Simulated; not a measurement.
He+, 1 electrons, occupied as 2p1 (not the ground configuration).

Calculated with a radial shooting solver on a logarithmic mesh with Libxc functionals: non-relativistic Kohn-Sham, TPSS, spin-polarised, spherical densities, point nucleus; open shells are filled with parallel spins first; meta-GGA in the generalised Kohn-Sham scheme.

Energy parts (eV):
total: -13.528
kinetic: 13.397
electron-nucleus: -26.997
Hartree: 4.924
exchange-correlation: -4.852

Orbitals (lengths in bohr, moments of r in powers of bohr):
[
 {"orbital": "2p up", "occ.": "1", "eigenvalue (eV)": "-10.0477", "<r^4>": "107.9"}
]

The highest occupied level is 2p up at -10.048 eV. Virial ratio -V/T = 2.00976. The density falls to 0.001 e/bohr^3 at r = 3.61 bohr. Spin moment in Bohr magnetons: 1. Summed over all electrons, <r^2> = 7.563 bohr^2, which gives a Langevin (diamagnetic) susceptibility term of -5.99 x 10^-6 cm^3/mol.

Timing: the calculation behind this took 0.03 s of wall time on one thread (processor not recorded).
